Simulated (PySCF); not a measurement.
A PySCF script (with the pyscf-properties extension) for the NMR shieldings of `O=C=C(C=O)[CH2][GeH2][Cl]`, C₄H₅ClGeO₂, on a GFN2-xTB geometry:

```python
import basis_set_exchange as bse
import numpy as np
from pyscf import gto, dft
from pyscf.prop import nmr

atoms = """
O    -1.731494   -2.944815    0.478194
C    -1.345315   -1.863929    0.345074
C    -0.876209   -0.649834    0.208616
C    -1.419044    0.311616   -0.722295
O    -0.924894    1.405594   -0.876699
C     0.294181   -0.197278    1.045151
Ge    1.537303    1.036784    0.046683
Cl    1.882128    0.240014   -1.866226
H    -2.308334   -0.002644   -1.286902
H    -0.077690    0.326748    1.927968
H     0.867902   -1.057935    1.390229
H     2.869879    0.890595    0.782663
H     1.227199    2.505573   -0.004552
"""
names = dict.fromkeys(["O", "C", "Ge", "Cl", "H"], "pcSseg-1")
basis = {el: gto.basis.parse(bse.get_basis(n, elements=[el], fmt="nwchem")) for el, n in names.items()}
mol = gto.M(atom=atoms, basis=basis, charge=0, verbose=0)
mf = dft.RKS(mol, xc="PBE0")
mf.grids.level = 2
mf.grids.alignment = dft.numint.BLKSIZE   # the property module wants whole blocks of grid points
mf.conv_tol = 1e-9
mf.kernel()

calc = nmr.RKS(mf)   # GIAO
C = mf.mo_coeff
Co = C[:, mf.mo_occ > 0]
resp = mf.gen_response(singlet=True, hermi=2)
def vind(x):   # induced exchange potential for any number of trial vectors
    d = np.einsum("pi,xij,qj->xpq", C, 2 * x.reshape(-1, C.shape[1], Co.shape[1]), Co, optimize=True)
    return np.einsum("xpq,pi,qj->xij", resp(d - d.transpose(0, 2, 1)), C, Co, optimize=True).ravel()
mo1, _ = nmr.rhf.solve_mo1(calc, with_cphf=vind)
sigma = calc.kernel(mo1)
for i, s in enumerate(sigma):   # ppm
    print("%2d %-2s %9.2f" % (i, mol.atom_pure_symbol(i), np.trace(s) / 3))
```

**Question.** What are the results?

**Answer.** 
```
 0 O     -73.84
 1 C     -18.01
 2 C     138.70
 3 C      -3.13
 4 O    -274.78
 5 C     171.33
 6 Ge   1358.28
 7 Cl   1032.59
 8 H      21.81
 9 H      29.75
10 H      29.99
11 H      26.33
12 H      25.50
```

These numbers come from an equivalent density-fitted implementation of the same equations, which agrees with the script to about 0.01 ppm for H and up to a few tenths of a ppm for heavy atoms, so last digits may differ.

Relativistic effects, spin–orbit coupling among them, are left out; they matter for Ge and for the light atoms bonded to it.

Size and cost of the density-fitted run: 192 basis functions, 78 s wall time on 1 thread of an Arm Neoverse N1, shared host; peak memory 1 GiB.
